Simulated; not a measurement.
A set of 12 reactions (ligand exchange), with CCSD(T)/CBS values in kJ/mol:

| reaction | ΔE |
| --- | --- |
| `NB(N)O[SiH3]` + `OBS` → `OBS[SiH3]` + `NB(N)O` | 44.2 |
| `C[O][AlH][GeH3]` + CH₃OH → `C[O][AlH][O]C` + GeH₄ | -104.9 |
| `[CH3][Al]([SiH3])[Cl]` + `O=C/C=C\O` → `[CH3][Al-]1([Cl])[O]C=CC=[O+]1` + SiH₄ | -261.1 |
| `C[O][GeH]([OH])[F]` + `[SiH3]S` → `[OH][GeH]([F])[S][SiH3]` + CH₃OH | -11.2 |
| `C[SiH3]` + `NC(O)(O)F` → `OC(O)(F)N[SiH3]` + CH₄ | -49.1 |
| `O=COC[SiH2]Cl` + `CC(N)=O` → `CC(=O)N[SiH2]Cl` + `COC=O` | -81.7 |
| `N[SiH](F)[Si](N)(Cl)Cl` + CH₃OH → `CO[SiH](N)F` + `N[SiH](Cl)Cl` | -124.0 |
| `[OH][Nb]([F])(=[S])[Cl]` + HCl → `[F][Nb](=[S])([Cl])[Cl]` + H₂O | -19.2 |
| `CO[SiH2][SiH2]Cl` + `NC[SiH3]` → `[SiH3]CN[SiH2]Cl` + `CO[SiH3]` | -73.8 |
| `CC/C=[CH]/[AlH2]` + `C=CCO` → `C=CC[O][AlH2]` + `C=CCC` | -125.1 |
| `[F][GaH][SiH3]` + `OCS` → `OCS[SiH3]` + `[F][GaH2]` | -40.0 |
| `O[SiH2][GaH][SiH3]` + `[NH2][AlH2]` → `O[SiH2][NH][AlH2]` + `[SiH3][GaH2]` | -62.7 |

Computed with an electronic-structure code on PBE0-D4/def2-TZVP structures; ΔE is electronic, products minus reactants. CCSD(T)/CBS adds triple-zeta CCSD(T) − MP2 to the extrapolated MP2 energy (def2 sets, frozen cores). This one scheme is used for every species. Double bonds are as drawn, so ΔE can hold a change between cis and trans. Functionals use def2-TZVPP. def2 core potentials past Kr. For Ga, Ge, Nb outer-core shells are correlated without core-valence functions, which leaves a few kJ/mol of doubt a bond. Scalar relativity is left out up to krypton. Each species was taken in one conformer, which may not be the lowest.

(1) Give the mean, mean absolute and largest difference (level minus CCSD(T)/CBS, kJ/mol) for: PBE-D4, r2SCAN-D4, B2PLYP, PBE, r2SCAN, PBE0, HF/def2-TZVPP, MP2/def2-TZVPP, SCS-MP2/def2-TZVPP, CCSD/def2-TZVPP, CCSD(T)/def2-TZVPP, HF/def2-QZVPP, SCS-MP2/def2-QZVPP, CCSD/CBS(def2). (Estimate.)

The largest T1 diagnostic in the set is 0.023, for `[OH][Nb]([F])(=[S])[Cl]` (customary mark 0.02).

CCSD(T)/CBS is a level of theory with its own doubt, and the functionals carry their triple-zeta basis error, so these figures describe this set and don't rank the functionals.

Answers

(1) Computed: 
```tsv
level	mean	mean absolute	largest
PBE-D4	10.8	14.6	35.4
r2SCAN-D4	1.4	3.0	5.9
B2PLYP	-0.6	3.3	-8.8
PBE	12.2	15.3	43.1
r2SCAN	1.8	3.0	6.2
PBE0	7.7	10.0	24.4
HF/def2-TZVPP	-6.5	14.6	-35.8
MP2/def2-TZVPP	-5.4	5.8	-9.8
SCS-MP2/def2-TZVPP	-4.7	7.0	-11.8
CCSD/def2-TZVPP	0.0	4.3	7.7
CCSD(T)/def2-TZVPP	0.3	2.0	5.2
HF/def2-QZVPP	-7.5	15.7	-38.2
SCS-MP2/def2-QZVPP	-5.3	7.0	-11.3
CCSD/CBS(def2)	-0.4	2.3	-4.9
```

Wall times of runs on species here (2 to 14 atoms): PBE-D4/def2-TZVPP single point (46 runs), 0.25 to 6 s each on 2 to 4 threads, plus one NVIDIA H100 GPU for 3 of the runs; r2SCAN-D4/def2-TZVPP single point (46 runs), 0.45 to 9 s each on 2 to 4 threads, plus one NVIDIA H100 GPU for 3 of the runs; PBE0-D4/def2-TZVP relaxation (46 runs), 0.65 s to 3.7 min each on 2 to 4 threads, plus one NVIDIA H100 GPU for 4 of the runs; PBE0-D4/def2-TZVP vibrational analysis (36 runs), 0.8 s to 4.7 min each on 2 to 4 threads, plus one NVIDIA H100 GPU for one of the runs. They ran on various AMD EPYC, Arm Neoverse and Intel Xeon processors (where recorded). Some hosts and some GPUs were shared with other jobs. The program was a development build.
